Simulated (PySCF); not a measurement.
A PySCF script (with the pyscf-properties extension) for the NMR shieldings of SMILES O=C(O)c1ccco1, C$_{5}$H$_{4}$O$_{3}$, on a GFN2-xTB geometry:

```python
import basis_set_exchange as bse
import numpy as np
from pyscf import gto, dft
from pyscf.prop import nmr

atoms = """
O     2.299993    1.229253   -0.425979
C     1.741592    0.213552   -0.090729
O     2.401278   -0.898007    0.262299
C     0.291563    0.058961   -0.024659
C    -0.694429    0.975662   -0.309606
C    -1.915249    0.314540   -0.082282
C    -1.584495   -0.948631    0.321746
O    -0.263635   -1.110654    0.359400
H     3.357043   -0.746071    0.202136
H    -0.539426    1.982571   -0.637053
H    -2.900383    0.715684   -0.200309
H    -2.192653   -1.787545    0.599009
"""
names = dict.fromkeys(["O", "C", "H"], "pcSseg-1")
basis = {el: gto.basis.parse(bse.get_basis(n, elements=[el], fmt="nwchem")) for el, n in names.items()}
mol = gto.M(atom=atoms, basis=basis, charge=0, verbose=0)
mf = dft.RKS(mol, xc="PBE0")
mf.grids.level = 2
mf.grids.alignment = dft.numint.BLKSIZE   # the property module wants whole blocks of grid points
mf.conv_tol = 1e-9
mf.kernel()

calc = nmr.RKS(mf)   # GIAO
C = mf.mo_coeff
Co = C[:, mf.mo_occ > 0]
resp = mf.gen_response(singlet=True, hermi=2)
def vind(x):   # induced exchange potential for any number of trial vectors
    d = np.einsum("pi,xij,qj->xpq", C, 2 * x.reshape(-1, C.shape[1], Co.shape[1]), Co, optimize=True)
    return np.einsum("xpq,pi,qj->xij", resp(d - d.transpose(0, 2, 1)), C, Co, optimize=True).ravel()
mo1, _ = nmr.rhf.solve_mo1(calc, with_cphf=vind)
sigma = calc.kernel(mo1)
for i, s in enumerate(sigma):   # ppm
    w = np.linalg.eigvalsh((s + s.T) / 2)
    print("%2d %-2s iso %8.1f  s11 %8.1f  s22 %8.1f  s33 %8.1f" % (i, mol.atom_pure_symbol(i), w.mean(), *w))
```

Q: What does it print?

A: 
```
 0 O  iso    -65.4  s11   -253.2  s22   -211.5  s33    268.6
 1 C  iso     24.2  s11    -73.5  s22     69.4  s33     76.7
 2 O  iso    135.7  s11     -2.3  s22    160.0  s33    249.2
 3 C  iso     36.9  s11    -28.6  s22     43.7  s33     95.5
 4 C  iso     57.3  s11    -32.6  s22     38.8  s33    165.7
 5 C  iso     67.8  s11    -17.8  s22     59.4  s33    161.9
 6 C  iso     35.6  s11    -45.4  s22     44.4  s33    107.8
 7 O  iso     28.0  s11   -136.4  s22    -40.5  s33    260.9
 8 H  iso     25.5  s11     20.8  s22     22.2  s33     33.6
 9 H  iso     23.9  s11     21.6  s22     23.9  s33     26.4
10 H  iso     24.9  s11     22.9  s22     25.8  s33     25.9
11 H  iso     24.1  s11     21.0  s22     25.5  s33     25.8
```

These numbers come from an equivalent density-fitted implementation of the same equations, which agrees with the script to about 0.01 ppm for H and up to a few tenths of a ppm for heavy atoms, so last digits may differ.

Q: Turn these shieldings into chemical shifts. Shifts are taken against calculated references (same method and geometry level): 17O (σref 336.08) vs H2O; TMS for 13C (σref 186.93) and 1H (σref 31.72).

A: Averaging equivalent atoms: O 0: 401.4; O 7: 308.1; O 2: 200.4; C 1: 162.8; C 6: 151.3; C 3: 150.0; C 4: 129.6; C 5: 119.1; H 9: 7.79; H 11: 7.63; H 10: 6.84; H 8: 6.17 ppm. Unscaled 17O shifts of doubly bonded oxygen tend to come out too high, by tens of ppm or more. Experimental scales use liquid or dissolved standards, which lie at an offset from isolated H2O (liquid H2O: subtract about 36 ppm).

Size and cost of the density-fitted run: 156 basis functions, 26 s wall time on 1 thread of an x86-64 server CPU, shared host.
